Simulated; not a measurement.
Reaction (substitution at a C–Se bond): `C/N=C\[Se]C` + `CNCO` → `CNCOC` + `C/N=C/[SeH]`

Program: an electronic-structure code. Geometries: PBE0-D4/def2-TZVP. ΔE: electronic, gas phase. CCSD(T)/CBS adds triple-zeta CCSD(T) − MP2 to the extrapolated MP2 energy (def2 sets, frozen cores). Double bonds are as drawn, so ΔE can hold a change between cis and trans. DFT in def2-TZVPP. B3LYP here is the variant with VWN-RPA as its local correlation; programs differ in this. For Se outer-core shells are correlated without core-valence functions, which leaves a few kJ/mol of doubt a bond. Scalar relativity is left out up to krypton. One conformer a species, not always the lowest.

(1) Is it downhill or uphill in electronic energy at CCSD(T)/CBS, and by how much? (Best estimate.)

(2) What do these levels give: PBE-D4, r2SCAN-D4, B3LYP-D4, ωB97M-V, PBE0, HF/def2-TZVPP, MP2/def2-TZVPP, SCS-MP2/def2-TZVPP, CCSD(T)/def2-TZVPP, HF/CBS(def2), MP2/CBS(def2), CCSD/CBS(def2)? (Best estimate.)

Largest T1 diagnostic among the species: 0.012.

Answers

(1) The calculation gave: Uphill: ΔE = +0.50 eV.

(2) The program gave: PBE-D4 0.48, r2SCAN-D4 0.48, B3LYP-D4 0.41, ωB97M-V 0.42, PBE0 0.46, HF/def2-TZVPP 0.31, MP2/def2-TZVPP 0.54, SCS-MP2/def2-TZVPP 0.48, CCSD(T)/def2-TZVPP 0.47, HF/CBS(def2) 0.31, MP2/CBS(def2) 0.58, CCSD/CBS(def2) 0.48 eV.

In def2-TZVPP, CCSD(T) changes the Hartree–Fock value by +0.16 eV (the triples alone add +0.03 eV) and MP2 changes it by +0.24 eV.

Wall-clock times of runs on species here (9 to 14 atoms): PBE0-D4/def2-TZVPP single point (4 runs), 1.4 to 3 s each; r2SCAN-D4/def2-TZVPP single point (4 runs), 1.9 to 5.5 s each; B97M-V/def2-TZVPP single point (2 runs), 8.5 to 11 s each; PBE0-D4/def2-TZVP vibrational analysis (2 runs), 2.4 to 2.6 min each. They ran on 2 to 4 threads of various AMD EPYC and Arm Neoverse processors. The hosts were shared, and the program was a development build.
